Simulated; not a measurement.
Consider the formal exchange of groups at the Si–F bond: `B[SiH](F)S` + CH₄ → `B[SiH](C)S` + H–F.

Calculated with an electronic-structure code (gas phase, PBE0-D4/def2-TZVP geometries, no zero-point term in ΔE). CCSD(T)/CBS is the MP2 limit (def2-TZVPP, def2-QZVPP) plus CCSD(T) − MP2 in def2-TZVPP, frozen cores. This one scheme is used for every species. Functionals use def2-TZVPP. B3LYP here is the variant with VWN-RPA as its local correlation; programs differ in this. HSE06 is defined as in plane-wave codes. Each species was taken in one conformer, which may not be the lowest. Close contacts that the SMILES don't draw, and that count in the energies: S···B 2.08 Å in `B[SiH](F)S`.

| level | ΔE (kJ/mol) | difference from CCSD(T)/CBS |
| --- | --- | --- |
| BLYP-D4 | 161.3 | 16.9 |
| B97M-V | 170.7 | 26.3 |
| PBE0-D4 | 157.2 | 12.8 |
| HSE06-D4 | 157.2 | 12.8 |
| ωB97M-V | 157.3 | 12.9 |
| B3LYP | 159.0 | 14.6 |
| r2SCANh | 167.6 | 23.2 |
| BHLYP | 146.8 | 2.4 |
| CAM-B3LYP | 157.9 | 13.5 |
| CCSD(T)/def2-SVP | 152.7 | 8.3 |
| HF/def2-TZVPP | 113.9 | -30.5 |
| MP2/def2-TZVPP | 152.8 | 8.4 |
| CCSD/def2-TZVPP | 139.6 | -4.8 |
| SCS-MP2/def2-QZVPP | 145.4 | 1.0 |
| HF/CBS(def2) | 114.7 | -29.7 |
| CCSD/CBS(def2) | 137.7 | -6.7 |
| CCSD(T)/CBS | 144.4 | 0 |

(1) What do rigid-rotor, harmonic-oscillator terms from PBE0-D4/def2-TZVP frequencies (298.15 K, 1 bar) make of the CCSD(T)/CBS value? (Estimate.)

Largest T1 diagnostic among the species: 0.013.

## Answers

(1) The program gave: ΔZPE = -8.6 kJ/mol, ΔH = +139.5 kJ/mol, ΔS = 25 J/(mol·K), ΔG = +131.9 kJ/mol.

The D4 term adds −5.2 kJ/mol with B3LYP and −3.3 kJ/mol with PBE0; it sums over pairs of atoms, weighted by their polarisabilities, and B3LYP, whose exchange is more repulsive, gets the larger term. From BLYP to BHLYP (50 % exact exchange), in def2-TZVPP and without D4, ΔE moves by −20.3 kJ/mol. At CCSD(T), def2-SVP lies +8.3 kJ/mol from the extrapolated value and def2-TZVPP +1.9 kJ/mol.

CCSD(T)/CBS has its own doubt, a few kJ/mol and more with outer-core shells, so smaller differences from it don't rank the levels.

Wall-clock times of runs on species here (2 to 11 atoms): BLYP-D4/def2-TZVPP single point (4 runs), 0.15 to 5.5 s each; PBE0-D4/def2-TZVPP single point (4 runs), 0.15 to 8.5 s each; B97M-V/def2-TZVPP single point (4 runs), 0.45 to 23 s each; wB97M-V/def2-TZVPP single point (4 runs), 0.55 to 31 s each; CCSD(T)/def2-TZVPP single point (4 runs), 0.25 s to 13 min each; PBE0-D4/def2-TZVP vibrational analysis (4 runs), 1.2 s to 5.8 min each. They ran on 2 threads of AMD EPYC 7B13 or Arm Neoverse N1 (where recorded). Some hosts were shared, and the program was a development build.
